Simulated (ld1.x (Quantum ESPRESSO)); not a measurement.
**LDA (PZ) PAW dataset for Sb (Z = 51), non-relativistic all-electron reference.**

antimony, PAW, made with ld1.x (Quantum ESPRESSO) 7.5 (LDA (PZ), non-relativistic). Core [Kr] 4d10, reference 5s2 5p1 (charge +2). Waves: 5s (bound): rcut 1.35, rcutus 1.85 bohr; 5s channel at -0.55 Ry: rcut 1.35, rcutus 1.85 bohr; 5p (bound): rcut 1.75, rcutus 2.10 bohr; 5p channel at -1.15 Ry: rcut 1.75, rcutus 2.10 bohr; 5d channel at -0.15 Ry: rcut 1.80, rcutus 2.30 bohr; 5d channel at 0.35 Ry: rcut 1.80, rcutus 2.30 bohr. Local part: all-electron potential smoothed inside 1.55 bohr (lloc = -1). Core correction: a·sin(br)/r model core, default radius (ld1.x builds one for every PAW set, though the input has nlcc=.false.). Augmentation charge: PSQ, inside the norm-conserving radii.

All-electron outer shells of the reference configuration (LDA (PZ), non-relativistic, ld1.x):

```json
{"shell": "5s", "level (eV)": "-28.56", "outermost node (bohr)": "0.98", "outermost maximum (bohr)": "1.90"}
{"shell": "5p", "level (eV)": "-20.35", "outermost node (bohr)": "1.05", "outermost maximum (bohr)": "2.18"}
```

Question: Is a potential produced?

Answer: No. ld1.x (Quantum ESPRESSO) 7.5 stopped with "new_paw_hamiltonian: negative rho": the spherical valence density built from the smooth waves and the augmentation charge turned negative at some radius.

Run time: the calculation behind this lasted 0.13 s of wall time on one thread (processor not recorded).
